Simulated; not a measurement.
Basis-set extrapolation for C₂H₇B₂F, SMILES `BC(F)BC` (PBE0-D4/def2-TZVP geometry, frozen core). Multiplicity 1, RHF reference.

```tsv
	def2-TZVPP	def2-QZVPP
HF	-228.679108	-228.689552
MP2 correlation	-0.792309	-0.851367
CCSD(T) correlation	-0.870897	not run
```

Energies in hartree. Use E(X) = E(∞) + A·exp(−7.88·√X) for Hartree–Fock and E(X) = E(∞) + B·X^(−2.97) for correlation, with X = 3 and 4, and add CCSD(T) minus MP2 of the smaller set to the MP2 limit.

Question: What is the CCSD(T) energy at the basis-set limit?

Answer: HF limit: -228.689552 + (-0.010444) × 0.13774 = -228.69099. MP2 limit: -0.851367 + (-0.059058) × 0.74074 = -0.89511. Higher-order term: -0.870897 − (-0.792309) = -0.07859. Total: -229.66469 hartree, 72.0 kcal/mol below CCSD(T)/def2-TZVPP.

Wall times of runs on this molecule (12 atoms): PBE0-D4/def2-TZVPP single point, 2.9 s; CCSD(T)/def2-TZVPP single point, 2.9 min. They ran on 4 threads of Arm Neoverse V1. The hosts were shared, and the program was a development build.
